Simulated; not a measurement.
Species: Te XV. Configuration: [Ar] 3d10 4p6 4d2 5s2 (not the ground configuration). All-electron calculation, Dirac Kohn-Sham, PBE, spin-unpolarised, spherical densities, point nucleus; open shells fill j = l - 1/2 first. Program: a radial shooting solver on a logarithmic mesh with Libxc functionals.

X-ray form factor f0, the Fourier transform of the density (f0(0) = 38):

sin(theta)/lambda (1/angstrom),f0 (electrons)
0.05,37.797
0.1,37.205
0.15,36.277
0.2,35.088
0.25,33.725
0.3,32.269
0.4,29.340
0.5,26.637
0.6,24.249
0.8,20.287
1,17.155
1.25,14.051
1.5,11.519
2,7.880

Time and hardware: the calculation behind this took 0.11 s (wall time) on one thread of Arm Neoverse V2. The host was shared with other jobs.
